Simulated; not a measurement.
A geometry optimisation was started from the structure below. Pb3S3, start arrangement: trigonal prism, atoms in the order Pb-S-Pb-S-Pb-S.

```xyz
6

Pb     1.4789     0.0000     1.2808
S      1.4789     0.0000    -1.2808
Pb    -0.7394     1.2808     1.2808
S     -0.7394     1.2808    -1.2808
Pb    -0.7394    -1.2808     1.2808
S     -0.7394    -1.2808    -1.2808
```
Charge 0, spin multiplicity 1.

What does the optimisation end at, by PBE0-D3(BJ)/def2-TZVP with def2 ECPs, restricted?

After 14 energy evaluations the energy has fallen by 172.6 kcal/mol and the atoms rearrange to a network that is three-dimensional, 7 bonds (2 Pb with 2 neighbours, 1 Pb with 3 neighbours, 2 S with 2 neighbours, 1 S with 3 neighbours). Against the start: No longer counted as bonds: Pb3–Pb5 (2.56 → 4.17 Å). Newly counted as bonds: S2–S4 (2.56 → 2.06 Å), S2–S6 (2.56 → 2.06 Å). The end point (Cs): minimum.

Final geometry:
```xyz
6

Pb     1.4440     0.0000     1.3885
S      0.7893     0.0000    -1.3735
Pb    -0.7046     2.0832     1.2546
S     -0.4120     1.6723    -1.2621
Pb    -0.7046    -2.0832     1.2546
S     -0.4120    -1.6723    -1.2621
```

Another start of this set ends 70.8 kcal/mol lower at this level (three-dimensional, 8 bonds (1 Pb with 2 neighbours, 2 Pb with 3 neighbours, 1 S with 2 neighbours, 2 S with 3 neighbours); C2v). Spin–orbit coupling is left out, which matters for heavy atoms. The multiplicity was held at 1; other spin states were not compared, and one may lie lower. Bonds are judged by distance (1.2 times the sum of covalent radii, 1.32 for bridging hydrogen, 1.5 where pieces are held stiffly; atoms across a flat four-ring of two O, N, S or halogen bridges, and doubly bridged s-block atoms, are not joined).
